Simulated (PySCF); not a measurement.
## Basis set benchmark on one molecule

Molecule: SMILES BrC(F)(F)F, CBrF3.

Mapped SMILES: `[F:1][C:2]([F:3])([F:4])[Br:5]`.

Geometry PBE0-D3(BJ)/def2-SVP throughout; GIAO in PySCF 2.14.0 with density-fitted response routines, gas phase, one conformer, non-relativistic; equivalent atoms averaged; functional PBE0.

Reference values (measured; G. Saielli, R. Bini, A. Bagno, Computational 19F NMR. 2. Organic compounds, RSC Adv. 2014, ESI (exp. from Berger-Braun-Kalinowski 1994 and Everett 1995)): δ(F1/F3/F4) = -17.9 ppm vs CFCl3. Computed shifts are taken against CFCl3, calculated as an isolated molecule at each level.

How do the basis sets STO-3G, pcSseg-0, 6-31G, cc-pVDZ, 6-31G*, def2-SVP, pcSseg-1, aug-cc-pVDZ, cc-pVTZ, def2-TZVP, pcSseg-2 perform against the reference? Times are CPU seconds on shared hosts with different chips, so compare them loosely.

## Answers


```csv
basis set,functions,F1/F3/F4,abs. error F,core-s
STO-3G,38,-54.0,36.1,1.9
pcSseg-0,61,-17.9,0.0,3.1
6-31G,63,-25.4,7.5,4
cc-pVDZ,83,-19.7,1.8,5.5
6-31G*,88,-20.8,2.9,5.5
def2-SVP,88,-12.4,5.5,4.9
pcSseg-1,109,-21.3,3.4,6
aug-cc-pVDZ,128,-20.7,2.8,8.4
cc-pVTZ,163,-19.2,1.3,13
def2-TZVP,172,-20.0,2.1,12
pcSseg-2,207,-21.2,3.3,16
```

For 19F the closest is pcSseg-0 (0.0 ppm) and the furthest STO-3G (36.1 ppm). Where a smaller basis beats a larger one, errors probably cancel; the largest sets show where the functional converges. One molecule is a small sample, and vibrational and solvent effects are absent from the calculation.

Relativistic effects, spin–orbit coupling among them, are left out; they matter for Br and for the light atoms bonded to it.

A small basis that lands close on one nucleus may do so by chance; judge by the trend and by all nuclei.

Hardware for the timed runs behind this: one thread of Arm Neoverse V1 or Arm Neoverse V2 (where recorded). Some machines were shared with other jobs.
